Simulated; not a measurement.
Spin polarisation of the 5f12 shell in the mendelevium ion Md3+. Start: [Rn] 5f(up 6, down 6); electrons of 5f are moved from spin down to spin up, other shells keep equal spins. Calculated with a radial shooting solver on a logarithmic mesh with Libxc functionals: non-relativistic Kohn-Sham, r2SCAN, spin-polarised, spherical densities, point nucleus; meta-GGA in the generalised Kohn-Sham scheme.

moment (Bohr magnetons) = 0: E - E(0) (eV) 0.000; e(5f up) (eV) -44.876; e(5f down) (eV) -44.876; 6p down minus up (eV) 0.000
moment (Bohr magnetons) = 0.5: E - E(0) (eV) -0.056; e(5f up) (eV) -45.096; e(5f down) (eV) -44.651; 6p down minus up (eV) 0.158
moment (Bohr magnetons) = 1: E - E(0) (eV) -0.223; e(5f up) (eV) -45.311; e(5f down) (eV) -44.421; 6p down minus up (eV) 0.316
moment (Bohr magnetons) = 1.5: E - E(0) (eV) -0.501; e(5f up) (eV) -45.521; e(5f down) (eV) -44.186; 6p down minus up (eV) 0.475
moment (Bohr magnetons) = 2: E - E(0) (eV) -0.890; e(5f up) (eV) -45.727; e(5f down) (eV) -43.946; 6p down minus up (eV) 0.633

At moment 2 the spin-polarisation energy is -0.890 eV and the 5f exchange splitting 1.781 eV, that is 0.890 eV per Bohr magneton; E = -I m^2/4 would give I = 0.890 eV.

Timing: 5 timed runs behind this took 0.26 s of wall time each, on one thread (processor not recorded).
